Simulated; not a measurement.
Relaxation of ClH8NO3SiTi (15 atoms, charge 0, multiplicity 1), to a largest force component of 0.03 eV/Å in at most 50 steps.

All numbers below come from RKS PBE/def2-SVP.

```xyz
15
Properties=species:S:1:pos:R:3
Ti -0.139 -0.400 0.225
N 0.107 -0.217 2.214
H -0.661 -0.072 2.879
H 0.976 -0.427 2.717
O 1.439 -0.149 -0.593
H 1.894 -0.799 -1.158
O -1.490 0.671 -0.298
Si -2.433 1.802 -1.100
H -3.873 1.604 -0.703
H -2.009 3.198 -0.741
H -2.312 1.609 -2.589
O -0.614 -2.098 -0.125
H -0.823 -2.825 0.486
Cl 0.821 2.977 0.899
H 0.579 1.915 1.688
```

Q: Where does it end, and by what steps?

A: The run ended unconverged. The force dipped under the threshold on the way, but the program's further checks kept it going. After 49 steps the energy has fallen by 1.409 eV; H15 moved furthest, 1.76 Å. Parted: Cl14–H15 (1.34 → 2.64 Å). Joined: Ti1–Cl14 (3.58 → 2.35 Å), N2–H15 (2.25 → 1.03 Å).

| step | energy less start (eV) | largest force component (eV/Å) | accepted |
| --- | --- | --- | --- |
| 0 | 0.0000 | 1.493 | yes |
| 2 | -0.1901 | 0.298 | yes |
| 4 | -0.2200 | 0.276 | yes |
| 6 | -0.2324 | 0.096 | yes |
| 8 | -0.2368 | 0.169 | yes |
| 10 | -0.2412 | 0.500 | yes |
| 12 | -0.2558 | 0.525 | yes |
| 14 | -0.2968 | 0.410 | yes |
| 16 | -0.3231 | 0.668 | yes |
| 18 | -0.3487 | 0.228 | yes |
| 20 | -0.3631 | 0.077 | yes |
| 22 | -0.3659 | 0.049 | yes |
| 24 | -0.3668 | 0.146 | yes |
| 26 | -0.3680 | 0.053 | yes |
| 28 | -0.3703 | 0.102 | yes |
| 30 | -0.3638 | 0.459 | no |
| 32 | -0.3739 | 0.051 | yes |
| 34 | -0.3758 | 0.077 | yes |
| 36 | -0.3865 | 0.203 | yes |
| 38 | -0.4474 | 0.310 | yes |
| 40 | -0.6783 | 0.756 | yes |
| 42 | -1.0840 | 0.376 | yes |
| 44 | -1.1983 | 0.749 | yes |
| 46 | -1.2958 | 0.370 | yes |
| 48 | -1.3577 | 0.560 | yes |
| 49 | -1.4093 | 0.392 | yes |

```xyz
15
Properties=species:S:1:pos:R:3
Ti -0.131 0.230 0.301
N 0.588 -0.086 2.457
H 0.082 -0.894 2.863
H 1.600 -0.291 2.514
O 1.452 -0.003 -0.539
H 1.681 -0.879 -0.904
O -1.434 0.525 -0.940
Si -2.381 1.783 -1.545
H -3.131 2.470 -0.433
H -1.536 2.776 -2.294
H -3.384 1.184 -2.501
O -0.746 -1.466 0.721
H -1.365 -1.775 0.016
Cl -0.240 2.443 1.075
H 0.406 0.769 3.008
```

Time of the run: 2.7 min on 4 threads of Arm Neoverse V2, with other jobs on the host, peak memory 0.28 GiB.
